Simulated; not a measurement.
PBE against PBE0 for [GeCl2]+, multiplicity 2. Each level is taken at its own relaxed geometries (where no basis is named, def2-TZVP; DFT functionals carry a dispersion term only where D3 is named).

The structure compared is the lowest at PBE0 among those that both levels reach and that pass the checks made (modes over 15 cm⁻¹, clear bonding, no singlet with degenerate open orbitals and, where defined, T1 under 0.022 for singlets or 0.03 for open shells and <S²> within 0.1 of the pure value). Its geometry at PBE0:

```xyz
3

Ge     0.0478    -0.0396     0.6817
Cl     1.2957     1.2491    -0.3621
Cl    -1.3436    -1.2096    -0.3196
```
Charge +1, spin multiplicity 2.

| quantity | PBE | PBE0 | PBE − PBE0 |
|---|---|---|---|
| mean Cl–Ge bond (Å) | 2.105 | 2.075 | +0.030 |
| highest mode (cm⁻¹) | 459 | 494 | -35 |
| harmonic zero-point energy (kcal/mol) | 1.40 | 1.51 | -0.11 |

The ab initio and DFT runs are unrestricted. Only some starts were tried; other isomers or loose complexes may lie lower. Modes are matched by rank, not by symmetry. 

PBE0 is itself an approximate functional, so these are differences between two approximations. Differences are taken before rounding.
Like structures have the same bonds, angles within 12° and torsions within 30°; open shells and d-metal species must also agree within 0.045 Å and 12 % in the top mode, and such a diatomic may not be both longer by over 0.015 Å and stiffer by over 3 % at one level, to screen out the grossest mismatches of electronic state.
Bonds are judged by distance (1.2 times the sum of covalent radii, 1.32 for bridging hydrogen, 1.5 where pieces are held stiffly; atoms across a flat four-ring of two O, N, S or halogen bridges, and doubly bridged s-block atoms, are not joined).
